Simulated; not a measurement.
Values are calculated unless marked as measured or tabulated.
A nucleus of charge 87.2 with 87 electrons, 87 electrons, occupied as [Rn] 7s1.

Level of theory: scalar-relativistic Kohn-Sham, r2SCAN, spin-unpolarised, spherical densities, finite nucleus; meta-GGA in the generalised Kohn-Sham scheme; Fermi nuclear charge, rms radius 5.7211 fm (a radial shooting solver on a logarithmic mesh with Libxc functionals).

Energy parts (hartree):
| part | energy |
|---|---|
| total | -24393.0595 |
| kinetic | 28082.9564 |
| electron-nucleus | -61261.9678 |
| Hartree | 9215.9491 |
| exchange-correlation | -429.9971 |

Orbitals (lengths in bohr, moments of r in powers of bohr; <r^-3> diverges for s and p1/2; r(90%) holds 90 % of the orbital's charge):
1s: occ. 2; eigenvalue (hartree) -3747.953; <r> 0.01475; r(90%) 0.0272
2s: occ. 2; eigenvalue (hartree) -687.5725; <r> 0.06200; r(90%) 0.0967
2p: occ. 6; eigenvalue (hartree) -580.9738; <r> 0.05703; r(90%) 0.0932; <r^-3> 37960
3s: occ. 2; eigenvalue (hartree) -170.3273; <r> 0.1598; r(90%) 0.235
3p: occ. 6; eigenvalue (hartree) -140.1846; <r> 0.1629; r(90%) 0.244; <r^-3> 9039
3d: occ. 10; eigenvalue (hartree) -111.7446; <r> 0.1480; r(90%) 0.229; <r^-3> 1047
4s: occ. 2; eigenvalue (hartree) -41.65344; <r> 0.3488; r(90%) 0.499
4p: occ. 6; eigenvalue (hartree) -31.74914; <r> 0.3734; r(90%) 0.540; <r^-3> 2301
4d: occ. 10; eigenvalue (hartree) -20.97758; <r> 0.3897; r(90%) 0.578; <r^-3> 240.2
4f: occ. 14; eigenvalue (hartree) -9.31576; <r> 0.3953; r(90%) 0.618; <r^-3> 51.63
5s: occ. 2; eigenvalue (hartree) -8.47799; <r> 0.7483; r(90%) 1.06
5p: occ. 6; eigenvalue (hartree) -5.55122; <r> 0.8439; r(90%) 1.21; <r^-3> 488.6
5d: occ. 10; eigenvalue (hartree) -2.29165; <r> 1.026; r(90%) 1.51; <r^-3> 39.03
6s: occ. 2; eigenvalue (hartree) -1.16408; <r> 1.756; r(90%) 2.52
6p: occ. 6; eigenvalue (hartree) -0.53838; <r> 2.214; r(90%) 3.24; <r^-3> 63.60
7s: occ. 1; eigenvalue (hartree) -0.11243; <r> 5.360; r(90%) 7.87

The highest occupied level is 7s at -3.059 eV. Summed over all electrons, <r^2> = 96.90 bohr^2, which gives a Langevin (diamagnetic) susceptibility term of -76.7 x 10^-6 cm^3/mol. The density falls to 0.001 e/bohr^3 at r = 4.86 bohr. The electron density at the nucleus is 4.524e+06 e/bohr^3 (large components only).

Timing: the run behind this took 0.16 s (wall time) on one thread (processor not recorded).
